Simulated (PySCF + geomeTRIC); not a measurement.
A geometry relaxed with PySCF + geomeTRIC with PBE0-D4/def2-TZVP, charge 0, multiplicity 1:

```xyz
11

N      2.0752     0.2539    -0.0863
C     -0.2464    -0.3252     0.3447
H     -2.2265    -0.9891    -0.1793
H      2.3655    -0.5744     0.4109
H     -2.1914     0.2287     1.0868
H      0.4275     1.1252    -1.0081
H     -1.8836     0.6951    -0.5871
H      0.0453    -1.0920     1.0608
H      2.6373     0.4069    -0.9080
C     -1.7060    -0.0858     0.1564
C      0.7054     0.3550    -0.2920
```

Q: Write the SMILES of this molecule.

A: `C/C=C/N`
